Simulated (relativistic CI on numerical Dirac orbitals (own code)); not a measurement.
**U89+: computed level list**

Computed by Dirac-Coulomb-Breit CI, separate exchange-only KLI orbitals for each configuration, a model potential for QED, unscaled Slater integrals (own radial code, finite nucleus).

CI space (outside the closed core 1s2): 2s, 2p, 3s, 3p, 3d, 4s, 4p, 4d, 4f, 5s, 5p, 5d, 5f, 5g, 6s, 6p, 6d. Levels of other configurations are missing.

The lowest level is 2s ²S1/2, with 100 % of that term; Hund's rules for 2s give ²S with J = 1/2, in agreement.

| No. | Configuration | Term | J | E (eV) | % | Next component (%) |
| --- | --- | --- | --- | --- | --- | --- |
| 1 | 2s | ²S | 1/2 | 0.0 | 100 |  |
| 2 | 2p | ²P° | 1/2 | 284.2 | 100 |  |
| 3 | 2p | ²P° | 3/2 | 4466.3 | 100 |  |
| 4 | 3s | ²S | 1/2 | 18786.6 | 100 |  |
| 5 | 3p | ²P° | 1/2 | 18860.1 | 100 |  |
| 6 | 3p | ²P° | 3/2 | 20110.5 | 100 |  |
| 7 | 3d | ²D | 3/2 | 20121.4 | 100 |  |
| 8 | 3d | ²D | 5/2 | 20439.2 | 100 |  |
| 9 | 4s | ²S | 1/2 | 25144.9 | 100 |  |
| 10 | 4p | ²P° | 1/2 | 25173.9 | 100 |  |
| 11 | 4p | ²P° | 3/2 | 25695.4 | 100 |  |
| 12 | 4d | ²D | 3/2 | 25700.2 | 100 |  |
| 13 | 4f | ²F° | 5/2 | 25835.3 | 100 |  |
| 14 | 4d | ²D | 5/2 | 25835.4 | 100 |  |
| 15 | 4f | ²F° | 7/2 | 25899.6 | 100 |  |
| 16 | 5s | ²S | 1/2 | 28004.8 | 100 |  |
| 17 | 5p | ²P° | 1/2 | 28019.0 | 100 |  |
| 18 | 5p | ²P° | 3/2 | 28282.8 | 100 |  |
| 19 | 5d | ²D | 3/2 | 28285.3 | 100 |  |
| 20 | 5f | ²F° | 5/2 | 28354.6 | 100 |  |
| 21 | 5d | ²D | 5/2 | 28354.6 | 100 |  |
| 22 | 5g | ²G | 7/2 | 28387.6 | 100 |  |
| 23 | 5f | ²F° | 7/2 | 28387.7 | 100 |  |
| 24 | 5g | ²G | 9/2 | 28407.1 | 100 |  |
| 25 | 6s | ²S | 1/2 | 29525.4 | 100 |  |
| 26 | 6p | ²P° | 1/2 | 29533.5 | 100 |  |
| 27 | 6p | ²P° | 3/2 | 29684.6 | 100 |  |
| 28 | 6d | ²D | 3/2 | 29686.1 | 100 |  |
| 29 | 6d | ²D | 5/2 | 29726.1 | 100 |  |

Energies count from the lowest computed level; ° marks odd parity.

The mean weight of the leading LS term, summed over parents, in these 29 levels is 100 %, and that of the leading jj configuration (from the same eigenvectors) 100 %.

At this charge energies of transitions that change n are usually good to better than 1 %, and those within a shell (Δn = 0) to a few per cent.

Timing: the calculation behind this needed 1.2 s of wall time on one thread (processor not recorded).
